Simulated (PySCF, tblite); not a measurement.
Isomers of C5H10FO (doublet state). Computed values, GFN2-xTB/tblite, gas phase, harmonic and unscaled. The method is semi-empirical: single wavenumbers can be off by several per cent or more. One conformer each. Open shells enter through the occupations alone, without spin polarisation, and single modes of such species can be off by tens of per cent.

Electronic energies: B3LYP/pcH-1 single points on the GFN2-xTB geometries (PySCF, gas phase).

| SMILES | electronic energy, lowest = 0 (kcal/mol) |
| --- | --- |
| [CH2]CC[C@@H](O)CF | 9.6 |
| CCC[C](O)CF | 0.0 |
| C[C@H](O)[CH]CCF | 4.9 |

Q: How do GFN2-xTB zero-point energies change the relative energies?

A: 
```
            SMILES  ZPE (kcal/mol)  of it from modes above 1550 cm⁻¹  electronic (kcal/mol)  with ZPE, lowest = 0 (kcal/mol)  lowest mode (cm⁻¹)  rings
       CCC[C](O)CF            88.4                              43.5                    0.0                              0.0                  55      0
  C[C@H](O)[CH]CCF            87.9                              43.5                    4.9                              4.3                  41      0
[CH2]CC[C@@H](O)CF            86.9                              43.4                    9.6                              8.1                  69      0
```

The zero-point energies span 1.5 kcal/mol, from `[CH2]CC[C@@H](O)CF` to `CCC[C](O)CF`. The order is unchanged.

Q: And how do the electronic energies of GFN2-xTB itself compare?

A: `CCC[C](O)CF` 0.0; `C[C@H](O)[CH]CCF` 9.2; `[CH2]CC[C@@H](O)CF` 15.6 kcal/mol, lowest = 0. Against the energies above, taken from the same isomer `CCC[C](O)CF`, the largest difference is 6.0 kcal/mol.

Q: What do entropy and thermal enthalpy add at 298.15 K and 1 bar (rigid rotor, harmonic oscillator, one conformer each)?

A: 
```csv
SMILES,point group,symmetry number,S (cal/(mol K)),H − H(0) (kcal/mol),ZPE + H − H(0) − TS (kcal/mol)
CCC[C](O)CF,C1,1,95.5,6.32,66.3
C[C@H](O)[CH]CCF,C1,1,94.1,6.21,66.0
[CH2]CC[C@@H](O)CF,C1,1,95.3,6.43,64.9
```

S holds R ln(2S + 1) for the spin.

Wall time of the runs with 17 atoms in the input: PySCF (3 runs), 59 s to 2.2 min each. They ran on one thread of AMD EPYC or Arm Neoverse V1. Each time covers all that its run computed. The hosts were shared with other jobs, which can slow a run.
